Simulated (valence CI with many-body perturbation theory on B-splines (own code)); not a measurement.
Valence orbitals of Es LX

Computed by configuration interaction combined with many-body perturbation theory (CI+MBPT): four valence electrons over a frozen Dirac-Fock core [Kr], a basis of 7 s, 7 p, 8 d, 6 f, 4 g, 1 h functions for each j, with the one-electron correlation potential Σ1 (screened to all orders), the two-electron term Σ2, the three-electron term Σ3, Breit, model QED; selected single and double excitations, second order for the rest, scaled by the run's own slope (own B-spline code, finite nucleus).

The last digits are not significant, and no measured levels were compared; by estimate large intervals hold to a few tenths of a per cent, small ones and those within an open d or f shell to about a per cent. Excitations out of the core, of the other parity, are not computed and may begin above about 207 eV (a cautious bound); beyond it only levels of the ground parity were kept, without lifetimes.

These are the spectroscopic orbitals of the CI (the correlating ones are not listed), shaped by the core and the other valence electrons. h is the expectation value of the core's Dirac-Fock operator, without the valence repulsion; Σ1 is computed up to l = 3 at one energy for each symmetry, that of its lowest orbital but kept below the first core excitation, so for empty shells it is not the orbital's own correlation shift; Breit and QED include the response of the core.

```
Orbital  h (hartree)  Σ1 (cm⁻¹)  Breit (cm⁻¹)  QED (cm⁻¹)  ⟨r⟩ (bohr)
  5s1/2      -107.22     -13366         20021       14861      0.4538
  6s1/2      -70.416      -5404         10563        8021      0.6900
  7s1/2      -49.819      -2845          6139        4779      0.9771
  5p1/2         -104     -13986         30575        2188      0.4533
  6p1/2      -68.657      -5815         16509        1207      0.6932
  7p1/2      -48.755      -3102          9603         727      0.9841
  5p3/2      -96.518     -10898         14975        2763      0.4910
  6p3/2      -64.618      -4806          8328        1553      0.7381
  7p3/2      -46.323      -2634          5776         948       1.037
  4d3/2      -151.48     -26052         30562       -2018      0.2739
  5d3/2      -91.754     -13022         13804        -722      0.4822
  6d3/2      -62.001      -6039          7557        -373      0.7385
  4d5/2      -148.19     -24300         19333        -430      0.2814
  5d5/2      -90.237     -12613          8884       -28.8      0.4912
  6d5/2      -61.163      -5797          4916         3.2      0.7493
  4f5/2      -137.04     -50545         11685       -2197      0.2525
  5f5/2      -85.347     -12811          5252        -851      0.4711
  4f7/2      -136.02     -41544          4574       -1469      0.2558
  5f7/2      -84.857     -11966          2157        -521      0.4747
  5g7/2      -81.178                      209        -436      0.4335
  5g9/2      -80.983                     -676        -287      0.4354
```

Among the shells of the start configuration 4d4, Σ1 is largest in size for 4d3/2, where it is 0.078 % of h.

Lowest root of each symmetry, sizes in configuration state functions:

```csv
J,Parity,Roots,Reference,Variational,Second order,Change by selected CI (cm⁻¹),Change by second order (cm⁻¹)
0,even,5,38,5746,13453,-6486,-1
1,even,4,76,11341,41947,-5418,-5
2,even,8,121,17874,61621,-6817,-7
3,even,6,120,18120,74446,-6908,-8
4,even,7,120,18281,75687,-6499,-7
5,even,2,86,13224,71045,-6011,-9
6,even,2,66,10607,58187,-6363,-7
1,odd,2,98,13819,48129,-9221,-6
2,odd,3,140,20666,87137,-7272,-7
3,odd,3,155,23750,104487,-8136,-9
4,odd,3,144,22397,109778,-6090,-6
5,odd,2,116,19471,57533,-6700,-14
```

The calculation behind this needed 74 s of wall time on one thread of Intel Xeon at 2.3 GHz. The host was shared with other jobs.
